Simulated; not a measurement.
A short molecular-dynamics run on `F[C@@H]1CO[C@@H](F)C1`.

```yaml
crystal:
  periodic: [false, false, false]
  atoms:
    - {symbol: F, position_ang: [-0.354409, -1.399765, -1.602165]}
    - {symbol: C, position_ang: [0.453319, -0.702988, -0.715080]}
    - {symbol: C, position_ang: [0.130095, -1.114770, 0.705783]}
    - {symbol: O, position_ang: [-0.909435, -0.235402, 1.114962]}
    - {symbol: C, position_ang: [-0.649699, 1.002030, 0.577267]}
    - {symbol: F, position_ang: [0.173222, 1.725371, 1.433773]}
    - {symbol: C, position_ang: [0.089426, 0.776927, -0.738990]}
    - {symbol: H, position_ang: [1.487668, -0.909360, -0.996376]}
    - {symbol: H, position_ang: [-0.237251, -2.138217, 0.767760]}
    - {symbol: H, position_ang: [1.007640, -0.997690, 1.351786]}
    - {symbol: H, position_ang: [-1.586189, 1.556913, 0.510607]}
    - {symbol: H, position_ang: [0.963812, 1.424459, -0.794675]}
    - {symbol: H, position_ang: [-0.547998, 0.977694, -1.599953]}
basis:
  gaussian: {orbitals: "6-31G*"}
hamiltonian: {xc: {name: BLYP}, dispersion: d3bjatm}
md: {timestep: 2 fs, n_steps: 20, ensemble: nvt_langevin, temperature: 500, initial_velocities: maxwell_boltzmann, friction: 0.01, seed: 702}
```

```sh
$ dft run in.yaml --threads 4 --pin off --events-out ev --progress --plain --max-ram 11315MiB
```

```tsv
step	time (fs)	potential energy (eV)	kinetic (eV)	T (K)	conserved (eV)
0	0.0	-11723.3390	0.7756	462	–
1	2.0	-11723.0180	0.5041	300	–
2	4.0	-11723.1015	0.5162	307	–
3	6.0	-11722.9545	0.3701	220	–
4	8.0	-11722.8471	0.2975	177	–
5	10.0	-11723.0750	0.5146	306	–
6	12.0	-11723.0169	0.4962	295	–
7	14.0	-11722.9778	0.4547	271	–
8	16.0	-11723.0899	0.6182	368	–
9	18.0	-11722.8574	0.4582	273	–
10	20.0	-11722.9081	0.4896	291	–
11	22.0	-11722.9533	0.4600	274	–
12	24.0	-11722.7307	0.3726	222	–
13	26.0	-11722.9306	0.5401	321	–
14	28.0	-11722.7685	0.4189	249	–
15	30.0	-11722.7792	0.4759	283	–
16	32.0	-11722.8814	0.5026	299	–
17	34.0	-11722.8061	0.4695	279	–
18	36.0	-11722.9610	0.6233	371	–
19	38.0	-11722.9261	0.6091	362	–
20	40.0	-11722.9532	0.6419	382	–
```

Velocities are drawn at the set temperature; a run this short doesn't reach equilibrium.

Frames (Å, forces in eV/Å):

```xyz
13
time=0.0 fs
F    -0.354   -1.400   -1.602   -0.602   -0.500   -0.602
C     0.453   -0.703   -0.715    0.475   -0.017   -0.126
C     0.130   -1.115    0.706    0.362   -0.435    0.182
O    -0.909   -0.235    1.115   -1.002   -0.506    0.648
C    -0.650    1.002    0.577   -0.315    0.507   -0.261
F     0.173    1.725    1.434    0.649    0.580    0.606
C     0.089    0.777   -0.739    0.097    0.323   -0.294
H     1.488   -0.909   -0.996    0.399   -0.029   -0.042
H    -0.237   -2.138    0.768   -0.095   -0.324    0.037
H     1.008   -0.998    1.352    0.294    0.015    0.230
H    -1.586    1.557    0.511   -0.356    0.120   -0.064
H     0.964    1.424   -0.795    0.261    0.220   -0.018
H    -0.548    0.978   -1.600   -0.168    0.045   -0.298
13
time=2.0 fs
F    -0.337   -1.404   -1.611   -0.962   -0.783   -0.924
C     0.446   -0.706   -0.729    0.245   -0.274    0.780
C     0.121   -1.114    0.721   -1.157    0.703   -2.045
O    -0.907   -0.222    1.124   -1.314   -0.721    0.822
C    -0.653    1.007    0.582   -1.732    0.781   -0.703
F     0.175    1.726    1.427    0.431    0.796    0.606
C     0.086    0.759   -0.728   -0.817    0.547   -0.992
H     1.475   -0.889   -1.013    0.702   -0.116   -0.006
H    -0.212   -2.100    0.835   -0.767   -1.832   -0.004
H     0.936   -0.975    1.313    2.985    0.491    2.062
H    -1.669    1.536    0.471    1.285   -0.316    0.287
H     0.968    1.359   -0.767    0.845    0.808   -0.097
H    -0.552    0.995   -1.608    0.256   -0.085    0.214
13
time=4.0 fs
F    -0.321   -1.409   -1.624   -1.156   -0.971   -1.097
C     0.437   -0.708   -0.740    1.079   -0.543    1.212
C     0.109   -1.106    0.730    0.719   -0.312   -0.430
O    -0.910   -0.214    1.134   -1.397   -0.774    0.782
C    -0.658    1.016    0.584   -1.880    0.390   -0.877
F     0.179    1.729    1.425    0.144    0.853    0.471
C     0.076    0.743   -0.723   -0.018    1.427   -1.128
H     1.497   -0.866   -1.026   -0.068   -0.089    0.260
H    -0.210   -2.134    0.889   -0.310   -0.343   -0.209
H     0.972   -0.936    1.359    0.884    0.058    0.379
H    -1.702    1.508    0.434    1.617   -0.123    0.547
H     0.997    1.324   -0.742    0.157    0.480   -0.109
H    -0.538    1.003   -1.611    0.228   -0.053    0.198
13
time=6.0 fs
F    -0.309   -1.416   -1.638   -1.165   -1.040   -1.082
C     0.430   -0.712   -0.748    1.819   -0.519    1.512
C     0.098   -1.096    0.740    2.299   -1.440    1.150
O    -0.917   -0.208    1.142   -1.283   -0.826    0.651
C    -0.665    1.026    0.580   -0.995   -0.282   -0.694
F     0.182    1.734    1.424   -0.088    0.811    0.290
C     0.063    0.733   -0.722    1.434    1.897   -0.593
H     1.522   -0.840   -1.029   -0.797   -0.155    0.428
H    -0.213   -2.183    0.921    0.136    1.271   -0.396
H     1.037   -0.899    1.434   -1.175   -0.427   -1.253
H    -1.677    1.481    0.415    0.768    0.468    0.569
H     1.025    1.308   -0.723   -0.642    0.052   -0.108
H    -0.503    1.005   -1.604   -0.311    0.190   -0.472
13
time=8.0 fs
F    -0.302   -1.425   -1.653   -0.954   -0.906   -0.836
C     0.426   -0.716   -0.752    1.546   -0.348    1.705
C     0.093   -1.092    0.752    2.575   -1.314    1.280
O    -0.926   -0.203    1.152   -1.098   -0.746    0.409
C    -0.671    1.033    0.572    0.605   -1.159   -0.024
F     0.184    1.741    1.425   -0.227    0.713    0.088
C     0.052    0.732   -0.719    1.697    1.701   -0.655
H     1.521   -0.815   -1.018   -0.746   -0.315    0.335
H    -0.211   -2.183    0.936    0.156    1.366   -0.362
H     1.057   -0.876    1.467   -1.617   -0.577   -1.628
H    -1.629    1.471    0.415   -0.906    1.260    0.353
H     1.021    1.292   -0.708   -0.588    0.114   -0.103
H    -0.484    1.020   -1.610   -0.444    0.212   -0.561
13
time=10.0 fs
F    -0.299   -1.439   -1.669   -0.639   -0.586   -0.392
C     0.427   -0.719   -0.749    0.217   -0.277    1.686
C     0.095   -1.091    0.767    1.939    0.063    0.232
O    -0.939   -0.198    1.165   -0.823   -0.474    0.033
C    -0.675    1.036    0.564    0.292   -0.983    0.577
F     0.184    1.749    1.428   -0.247    0.550   -0.107
C     0.046    0.738   -0.717    0.849    1.260   -1.566
H     1.489   -0.807   -1.003    0.198   -0.428    0.076
H    -0.207   -2.128    0.945   -0.192   -0.079   -0.125
H     1.017   -0.864    1.430   -0.819   -0.427   -0.940
H    -1.624    1.506    0.418   -0.785    1.035    0.330
H     0.998    1.282   -0.697    0.010    0.449   -0.101
H    -0.488    1.043   -1.641    0.001   -0.103    0.298
13
time=12.0 fs
F    -0.296   -1.453   -1.685   -0.388   -0.242    0.114
C     0.428   -0.724   -0.742   -1.151   -0.194    1.378
C     0.101   -1.087    0.784   -0.610    1.127   -2.269
O    -0.955   -0.190    1.179   -0.471   -0.174   -0.320
C    -0.674    1.036    0.561   -1.590    0.301    0.875
F     0.183    1.757    1.431   -0.126    0.366   -0.203
C     0.043    0.746   -0.718    0.340    0.713   -2.078
H     1.460   -0.828   -0.999    1.131   -0.402   -0.079
H    -0.217   -2.070    0.941   -0.622   -1.877    0.214
H     0.945   -0.860    1.354    1.928    0.269    1.196
H    -1.654    1.589    0.429    0.878   -0.227    0.411
H     0.986    1.279   -0.691    0.396    0.668   -0.101
H    -0.492    1.063   -1.664    0.284   -0.329    0.863
13
time=14.0 fs
F    -0.294   -1.465   -1.701   -0.205    0.034    0.570
C     0.429   -0.733   -0.733   -0.746   -0.087    0.690
C     0.104   -1.076    0.795   -2.380   -0.223   -2.926
O    -0.973   -0.180    1.189   -0.021   -0.055   -0.629
C    -0.676    1.041    0.558   -2.158    1.086    1.185
F     0.182    1.764    1.433    0.016    0.219   -0.227
C     0.041    0.754   -0.721    0.651    0.210   -1.682
H     1.477   -0.866   -1.002    0.371   -0.169    0.185
H    -0.250   -2.080    0.935   -0.096   -0.827    0.201
H     0.940   -0.842    1.326    2.777    0.474    1.942
H    -1.654    1.668    0.452    1.381   -0.984    0.262
H     0.987    1.288   -0.692    0.343    0.593   -0.074
H    -0.483    1.073   -1.654    0.068   -0.272    0.502
13
time=16.0 fs
F    -0.292   -1.474   -1.716   -0.071    0.248    0.936
C     0.425   -0.742   -0.724    0.344    0.009    0.060
C     0.100   -1.064    0.796   -0.232   -1.041   -0.570
O    -0.993   -0.167    1.196    0.475   -0.179   -0.912
C    -0.685    1.053    0.557   -1.276    0.946    1.244
F     0.181    1.770    1.435    0.150    0.149   -0.183
C     0.044    0.761   -0.729    1.360   -0.177   -0.277
H     1.515   -0.911   -0.993   -0.876    0.139    0.496
H    -0.288   -2.123    0.936    0.698    1.019    0.106
H     1.038   -0.803    1.372   -0.747   -0.511   -0.176
H    -1.608    1.716    0.479    0.681   -0.934    0.017
H     0.990    1.316   -0.695    0.058    0.290   -0.067
H    -0.471    1.070   -1.620   -0.562    0.042   -0.675
13
time=18.0 fs
F    -0.290   -1.481   -1.731    0.047    0.400    1.230
C     0.424   -0.751   -0.717    0.510    0.193   -0.207
C     0.097   -1.055    0.797    0.333   -1.146    0.423
O    -1.012   -0.151    1.203    0.874   -0.383   -1.090
C    -0.699    1.068    0.562    0.551   -0.079    1.026
F     0.179    1.777    1.436    0.330    0.141   -0.072
C     0.050    0.765   -0.739    1.472   -0.073    0.673
H     1.521   -0.953   -0.964   -1.086    0.303    0.453
H    -0.310   -2.135    0.944    0.978    1.593    0.098
H     1.109   -0.777    1.407   -2.193   -0.847   -1.012
H    -1.546    1.738    0.512   -0.843   -0.138   -0.269
H     0.990    1.355   -0.694   -0.250   -0.072   -0.134
H    -0.479    1.070   -1.609   -0.724    0.107   -1.120
13
time=20.0 fs
F    -0.289   -1.484   -1.743    0.208    0.508    1.468
C     0.426   -0.756   -0.708   -0.593    0.601   -0.138
C     0.094   -1.049    0.801    0.126   -0.301    0.224
O    -1.029   -0.137    1.209    1.046   -0.476   -1.138
C    -0.714    1.082    0.572    1.764   -0.884    0.606
F     0.177    1.785    1.436    0.476    0.160    0.062
C     0.061    0.768   -0.749    0.481    0.378    0.357
H     1.485   -0.976   -0.912   -0.026    0.166    0.043
H    -0.301   -2.089    0.940    0.576    0.626    0.270
H     1.093   -0.789    1.402   -1.986   -0.657   -0.853
H    -1.521    1.761    0.539   -1.708    0.382   -0.433
H     0.985    1.390   -0.690   -0.336   -0.264   -0.243
H    -0.510    1.074   -1.631   -0.028   -0.240   -0.225
13
time=22.0 fs
F    -0.287   -1.486   -1.752    0.401    0.616    1.692
C     0.426   -0.758   -0.700   -1.576    1.002   -0.137
C     0.089   -1.041    0.805   -1.165    1.105   -1.262
O    -1.042   -0.125    1.210    1.012   -0.428   -1.052
C    -0.728    1.093    0.583    1.086   -0.213    0.062
F     0.176    1.790    1.437    0.386    0.149    0.081
C     0.072    0.774   -0.759   -0.574    0.487    0.220
H     1.460   -0.986   -0.857    0.963   -0.053   -0.339
H    -0.271   -2.023    0.932   -0.426   -1.557    0.542
H     1.000   -0.828    1.364    0.118    0.099    0.441
H    -1.561    1.801    0.539   -0.581   -0.506   -0.331
H     0.971    1.420   -0.689   -0.173   -0.276   -0.340
H    -0.541    1.068   -1.653    0.529   -0.426    0.422
13
time=24.0 fs
F    -0.287   -1.487   -1.759    0.586    0.741    1.911
C     0.422   -0.758   -0.691   -0.759    0.976   -0.433
C     0.077   -1.029    0.807   -4.088    0.291   -3.080
O    -1.053   -0.117    1.208    0.914   -0.351   -0.910
C    -0.738    1.104    0.595    0.324    0.373   -0.586
F     0.176    1.795    1.437    0.117    0.158    0.047
C     0.078    0.783   -0.770   -0.980    0.204    0.645
H     1.484   -0.992   -0.818    0.136    0.066   -0.356
H    -0.262   -2.011    0.949   -0.696   -1.737    0.434
H     0.909   -0.859    1.342    3.301    1.013    2.394
H    -1.625    1.818    0.513    0.620   -1.179   -0.037
H     0.960    1.441   -0.698    0.019   -0.221   -0.364
H    -0.549    1.051   -1.657    0.507   -0.335    0.337
13
time=26.0 fs
F    -0.287   -1.490   -1.759    0.689    0.845    2.013
C     0.417   -0.755   -0.683    0.455    0.806   -0.681
C     0.051   -1.014    0.801   -1.430   -1.194   -0.351
O    -1.064   -0.108    1.203    0.789   -0.417   -0.819
C    -0.746    1.116    0.608    0.325    0.276   -1.329
F     0.177    1.799    1.437   -0.175    0.233    0.072
C     0.082    0.793   -0.777   -0.953   -0.360    1.427
H     1.527   -0.995   -0.794   -1.143    0.260   -0.239
H    -0.274   -2.055    0.991   -0.152    0.251   -0.029
H     0.939   -0.846    1.410    0.306    0.418    0.229
H    -1.667    1.790    0.475    0.977   -0.989    0.287
H     0.950    1.449   -0.726    0.353   -0.018   -0.251
H    -0.535    1.033   -1.644   -0.041   -0.112   -0.330
13
time=28.0 fs
F    -0.284   -1.492   -1.756    0.682    0.898    1.999
C     0.413   -0.749   -0.677    0.830    0.753   -0.815
C     0.021   -0.998    0.794    0.546   -2.117    1.737
O    -1.073   -0.098    1.198    0.649   -0.578   -0.737
C    -0.752    1.126    0.619    1.226   -0.389   -1.882
F     0.178    1.803    1.434   -0.358    0.345    0.165
C     0.085    0.800   -0.782   -0.915   -0.627    1.839
H     1.538   -0.986   -0.788   -1.513    0.264   -0.115
H    -0.289   -2.087    1.032    0.151    1.493   -0.413
H     0.979   -0.812    1.483   -1.632   -0.050   -1.350
H    -1.664    1.731    0.446    0.252   -0.050    0.395
H     0.944    1.460   -0.770    0.566    0.079   -0.072
H    -0.520    1.023   -1.641   -0.484   -0.021   -0.753
13
time=30.0 fs
F    -0.279   -1.493   -1.748    0.589    0.886    1.876
C     0.410   -0.742   -0.672   -0.245    0.973   -0.680
C    -0.005   -0.985    0.792    1.154   -1.962    2.073
O    -1.082   -0.090    1.191    0.412   -0.572   -0.645
C    -0.753    1.135    0.624    2.339   -1.248   -2.105
F     0.178    1.809    1.428   -0.406    0.451    0.303
C     0.087    0.807   -0.782   -1.137   -0.438    1.177
H     1.490   -0.962   -0.790   -0.331   -0.038   -0.118
H    -0.291   -2.061    1.060    0.003    1.228   -0.502
H     0.945   -0.776    1.503   -1.580   -0.173   -1.541
H    -1.649    1.674    0.433   -0.942    1.069    0.255
H     0.950    1.473   -0.814    0.365   -0.072    0.064
H    -0.522    1.007   -1.667   -0.222   -0.104   -0.159
13
time=32.0 fs
F    -0.276   -1.492   -1.734    0.407    0.818    1.631
C     0.406   -0.735   -0.671   -2.588    1.339   -0.179
C    -0.024   -0.978    0.795    0.874   -0.534    0.782
O    -1.092   -0.083    1.181    0.117   -0.426   -0.543
C    -0.748    1.140    0.624    1.428   -0.935   -2.406
F     0.176    1.817    1.421   -0.335    0.487    0.442
C     0.085    0.814   -0.777   -1.143   -0.217    0.284
H     1.417   -0.946   -0.796    2.143   -0.509   -0.295
H    -0.282   -1.994    1.070   -0.523   -0.532   -0.161
H     0.851   -0.738    1.464   -0.148   -0.010   -0.628
H    -1.676    1.658    0.430   -0.318    0.938    0.342
H     0.966    1.479   -0.849   -0.094   -0.321    0.162
H    -0.537    0.981   -1.694    0.180   -0.099    0.569
13
time=34.0 fs
F    -0.273   -1.491   -1.717    0.103    0.726    1.306
C     0.396   -0.728   -0.672   -1.642    0.864   -0.089
C    -0.037   -0.974    0.799   -0.762    0.422   -1.514
O    -1.104   -0.076    1.170   -0.086   -0.261   -0.508
C    -0.739    1.142    0.616   -0.221   -0.115   -2.492
F     0.173    1.827    1.415   -0.240    0.429    0.488
C     0.080    0.818   -0.772   -0.848   -0.216   -0.083
H     1.419   -0.960   -0.819    1.408   -0.222   -0.017
H    -0.289   -1.945    1.075   -0.869   -2.174    0.276
H     0.759   -0.693    1.398    2.399    0.563    1.274
H    -1.717    1.670    0.429    0.958    0.342    0.462
H     0.979    1.472   -0.876   -0.403   -0.410    0.237
H    -0.548    0.951   -1.694    0.203    0.054    0.660
13
time=36.0 fs
F    -0.270   -1.487   -1.698   -0.248    0.610    0.935
C     0.379   -0.720   -0.672    0.959   -0.048   -0.285
C    -0.052   -0.967    0.795   -0.293   -0.848   -0.389
O    -1.119   -0.069    1.160   -0.085   -0.144   -0.608
C    -0.732    1.143    0.599   -0.895    0.453   -2.008
F     0.172    1.836    1.410   -0.223    0.262    0.394
C     0.075    0.820   -0.767   -0.607   -0.530    0.120
H     1.472   -0.990   -0.844   -0.903    0.473    0.522
H    -0.328   -1.977    1.093   -0.126   -0.347   -0.122
H     0.761   -0.617    1.383    1.519   -0.082    0.750
H    -1.723    1.689    0.439    1.342    0.095    0.329
H     0.977    1.449   -0.899   -0.247   -0.161    0.273
H    -0.549    0.921   -1.667   -0.192    0.266    0.088
13
time=38.0 fs
F    -0.269   -1.482   -1.679   -0.568    0.418    0.490
C     0.367   -0.715   -0.673    1.842   -0.400   -0.020
C    -0.069   -0.961    0.790    1.231   -1.275    1.450
O    -1.138   -0.064    1.147    0.147   -0.048   -0.773
C    -0.729    1.144    0.574   -0.589    0.643   -0.948
F     0.173    1.846    1.406   -0.246    0.008    0.202
C     0.069    0.820   -0.759   -0.688   -0.880    0.110
H     1.486   -1.004   -0.851   -1.499    0.727    0.704
H    -0.371   -2.021    1.109    0.521    1.274   -0.493
H     0.819   -0.543    1.400   -0.668   -1.221   -0.563
H    -1.686    1.718    0.462    0.832    0.162   -0.016
H     0.958    1.428   -0.918    0.201    0.226    0.270
H    -0.556    0.903   -1.639   -0.517    0.366   -0.413
13
time=40.0 fs
F    -0.269   -1.477   -1.658   -0.834    0.129   -0.036
C     0.362   -0.714   -0.673    1.038   -0.084    0.660
C    -0.082   -0.960    0.789    1.673   -0.713    1.671
O    -1.158   -0.060    1.133    0.479    0.179   -0.927
C    -0.728    1.146    0.544    0.068    0.454    0.406
F     0.174    1.857    1.401   -0.202   -0.268    0.013
C     0.060    0.817   -0.747   -0.646   -0.743   -0.644
H     1.440   -0.982   -0.831   -0.430    0.452    0.505
H    -0.398   -2.005    1.113    0.601    1.063   -0.439
H     0.851   -0.521    1.393   -1.389   -1.474   -0.742
H    -1.629    1.752    0.492   -0.155    0.453   -0.413
H     0.944    1.430   -0.925    0.184    0.220    0.284
H    -0.578    0.898   -1.625   -0.387    0.332   -0.338
```

Hardware: 4 threads of an Intel Xeon Platinum 8259CL on a shared host. Wall time 33 s, peak host memory 0.18 GiB.
